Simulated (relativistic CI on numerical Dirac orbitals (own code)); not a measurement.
# Radial parameters of Fl⁸¹⁺

Calculated at this level of theory: Dirac-Coulomb-Breit CI, separate exchange-only KLI orbitals for each configuration, QED by a radiative potential, unscaled Slater integrals (own radial code, finite nucleus).

Slater integrals F^k, G^k are unscaled and averaged over j, outside the closed core [Ar] 3d10; ζ comes from projecting the Hamiltonian with its Breit term on Σ l·s of the shell.

- 4s2 4p3: F^2(4p,4p) = 445090, ζ(4p) = 5.7014e+06 cm⁻¹; <r>(4p) = 0.2198, <r^2>(4p) = 0.05534 (bohr units).
- 4s2 4p2 4d: F^2(4p,4p) = 445060, ζ(4p) = 5.7058e+06, F^2(4p,4d) = 441220, G^1(4p,4d) = 533620, G^3(4p,4d) = 342490, ζ(4d) = 595860 cm⁻¹; <r>(4p) = 0.2198, <r^2>(4p) = 0.05535, <r>(4d) = 0.2217, <r^2>(4d) = 0.05646 (bohr units).
- 4s 4p4: F^2(4p,4p) = 445110, G^1(4s,4p) = 570760, ζ(4p) = 5.698e+06 cm⁻¹; <r>(4s) = 0.2043, <r^2>(4s) = 0.04734, <r>(4p) = 0.2198, <r^2>(4p) = 0.05533 (bohr units).

Averages of the first 10 configurations, taken without configuration mixing, which lowers the lowest level and can move excited configurations by several eV; other configurations of the list can lie among them:

```
Configuration  Parity  States  Average energy above the lowest level (eV)
      4s2 4p3     odd      20                                      1060.3
   4s2 4p2 4d    even     150                                      1838.8
       4s 4p4    even      30                                      1995.2
   4s2 4p 4d2     odd     270                                      2623.2
   4s2 4p2 4f     odd     210                                      2279.1
          4p5     odd       6                                      2950.2
    4s 4p3 4d     odd     400                                      2765.2
   4s2 4p 4f2     odd     546                                      3500.5
    4s 4p3 4f    even     560                                      3205.5
 4s2 4p 4d 4f    even     840                                      3059.1
```

Time and hardware: the run behind this took 1.7 s of wall time on one thread (processor not recorded).
